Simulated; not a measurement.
Species: the polonium ion Po+. Configuration: [Xe] 4f14 5d9 6s2 6p3 6d1 (not the ground configuration). Calculated with a radial shooting solver on a logarithmic mesh with Libxc functionals: scalar-relativistic Kohn-Sham, revPBE, spin-polarised, spherical densities, finite nucleus; open shells are filled with parallel spins first (spin-orbit coupling, left out, can overturn this in heavy ions); Fermi nuclear charge, rms radius 5.5628 fm.

Local quantities along the radius. ELF = 1/(1 + alpha^2) is the electron localisation function; alpha = (tau - tau_W)/tau_unif compares the Pauli kinetic energy density with that of the uniform gas (summed over spins). tau is taken from the large components.

```
   r/bohr * ELF (the largest magnitude, 0.999, reaches the edge; | marks zero)
 0.001571 |                                                      *
 0.001843 |                                                      *
 0.002163 |                                                      *
 0.002538 |                                                      *
 0.003003 |                                                      *
 0.003524 |                                                      *
 0.004135 |                                                      *
 0.004852 |                                                      *
 0.005694 |                                                      *
 0.006682 |                                                     *
 0.007905 |                                                     *
 0.009276 |                                                   *
  0.01089 |                                                *
  0.01277 |                                          *
  0.01499 |                                *
  0.01759 |                       *
  0.02065 |                  *
  0.02442 |                  *
  0.02866 |                       *
  0.03363 |                               *
  0.03947 |                                     *
  0.04632 |                                        *
  0.05435 |                                      *
   0.0643 |                              *
  0.07545 |                     *
  0.08854 |                  *
   0.1039 |                         *
   0.1219 |                                  *
   0.1431 |                                      *
   0.1693 |                                  *
   0.1986 |                      *
   0.2331 |               *
   0.2735 |                       *
    0.321 |                                   *
   0.3767 |                                       *
   0.4456 |                                  *
   0.5229 |                        *
   0.6137 |                 *
   0.7202 |                      *
   0.8451 |                                *
   0.9918 |                                   *
    1.164 |                              *
    1.377 |                      *
    1.616 |                   *
    1.896 |                        *
    2.225 |                                *
    2.611 |                                  *
    3.064 |                            *
    3.625 |               *
    4.253 |      *
    4.991 |   *
    5.858 | *
    6.874 |*
    8.067 *
    9.542 *
     11.2 *
    13.14 *
```

On this mesh the ELF has minima near r = 0.021, 0.089, 0.23, 0.61, 1.6 bohr, which separate the shells, and maxima near 0.046 (0.74), 0.14 (0.71), 0.38 (0.72), 0.99 (0.65), 2.6 (0.64).

The run behind this took 0.34 s of wall time on one thread of Arm Neoverse V2. The host was shared with other jobs, which can slow a run.
